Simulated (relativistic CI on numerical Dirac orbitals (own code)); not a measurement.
**What each ingredient does to the levels of At⁵¹⁺**

Base calculation: Dirac-Coulomb-Breit CI, KLI orbitals optimised for each configuration, a model potential for QED, unscaled Slater integrals.

Configurations in the expansion (outside the closed core [Ar] 3d10): 4s2 4p4, 4s 4p5, 4s2 4p3 4d, 4p6, 4s2 4p3 4f, 4s 4p4 4d, 4s 4p4 4f, 4p5 4d, 4s2 4p2 4d 4f, 4s 4p3 4d2, 4p5 4f, 4s 4p3 4f2, 4p4 4d 4f, 4s2 4p3 5s, 4p5 5s, 4s2 4p3 5p, 4s2 4p2 4f 5s, 4s 4p3 4d 5s, 4s2 4p3 5d, 4s 4p4 5s, 4s2 4p3 5f, 4s 4p4 5p, 4s2 4p3 5g, 4p4 4f 5s, 4s 4p4 5d, 4s 4p4 5f, 4s2 4p3 6s, 4s2 4p2 4d2, 4s2 4p 4d3, 4s2 4p 4d2 4f, 4s 4p2 4d3, 4s 4p2 4d2 4f, 4s2 4p 4d2 5s, 4s2 4p2 4f2, 4s2 4p 4d 4f2, 4s2 4p 4f3, 4s 4p2 4d 4f2, 4s 4p2 4f3, 4s2 4p 4f2 5s, 4s2 4p2 5s2, 4s2 4p 4d 5s2, 4s2 4p 4f 5s2, 4s 4p2 4d 5s2, 4s 4p2 4f 5s2. Double excitations out of closed p, d and f shells are left out; levels of such configurations are missing from the list, as are those of other unlisted configurations, and high levels can miss mixing partners. These lack a partner that the ground configuration has and come out too high: 4s2 4p3 5p, 4s2 4p3 5d, 4s 4p4 5s, 4s2 4p3 5f, 4s 4p4 5p.

Variants: (1) non-relativistic limit. Shifts of the energy above 4s2 4p4 3P_2, in eV, for the lowest level and the first level of each name with at least 55 % of one term (blank where a level changes its place among those of its configuration and J or its character, or is not in the variant):

| Level | Base | Δ(1) |
| --- | --- | --- |
| 4s2 4p4 3P_2 | 0.000 | 0.000 |
| 4s2 4p4 1S_0 | 11.088 |  |
| 4s2 4p4 3P_1 | 196.341 | -196.341 |
| 4s2 4p3 4d 3P°_0 | 196.469 |  |
| 4s2 4p4 1D_2 | 201.806 | -193.723 |
| 4s 4p5 3P°_2 | 329.155 | -222.427 |
| 4s2 4p4 3P_0 | 402.451 |  |
| 4s2 4p2 4d2 3P_0 | 403.794 |  |
| 4s2 4p3 4d 3G°_5 | 434.638 | -248.701 |
| 4s 4p5 3P°_0 | 528.721 | -421.993 |
| 4s 4p4 4d 3D_1 | 532.326 |  |

At this charge energies of transitions that change n are usually good to better than 1 %, and those within a shell (Δn = 0) to a few per cent.

Ionisation energy from the two ground configurations alone: base 2976.36 eV. The NIST ASD value (theoretical) is 2977 eV.

LS names give the leading component of a level, which can be under half, so a name can repeat, a term be missing and a line seem to break the LS rules.

Of two timed runs behind this, the shorter took 20 s of wall time and the longer 25 s, on one thread of Arm Neoverse V1. The hosts were shared with other jobs, which can slow a run.
